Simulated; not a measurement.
Values are calculated unless marked as measured or tabulated.
The berkelium ion Bk21+, 76 electrons, occupied as [Xe] 4f14 5d8. Level of theory: Dirac Kohn-Sham, LB94 model potential, spin-unpolarised, spherical densities, finite nucleus; open shells fill j = l - 1/2 first; Fermi nuclear charge, rms radius 5.82 fm (estimated from 0.836 A^(1/3) + 0.57 fm) (a radial shooting solver on a logarithmic mesh with Libxc functionals).

Normalised radial functions P(r) = r R(r) (large component), r in bohr:

```
   r/bohr * 5p1/2 (the largest magnitude, 1.52, reaches the edge; | marks zero)
0.0008839                             |*
 0.001151                             |*
 0.001499                             |*
 0.001967                             |*
 0.002562                             | *
 0.003336                             | *
 0.004378                             |  *
 0.005701                             |  *
 0.007423                             |   *
 0.009744                             |     *
  0.01269                             |      *
  0.01652                             |       *
  0.02169                             |        *
  0.02824                             |       *
  0.03677                             |    *
  0.04826                             *
  0.06284                      *      |
  0.08183                  *          |
   0.1074                   *         |
   0.1399                            *|
   0.1821                             |          *
    0.239                             |               *
   0.3113                             |     *
   0.4053                *            |
    0.532  *                          |
   0.6927    *                        |
    0.902                *            |
    1.184                         *   |
    1.542                            *|
    2.007                             *
```

5p1/2: eigenvalue -772.78 eV, 3 radial nodes at r = 0.0477, 0.143, 0.340 bohr, <r> = 0.602 bohr, 90 % of the charge inside 0.851 bohr.

The run behind this took 0.2 s of wall time on one thread (processor not recorded).
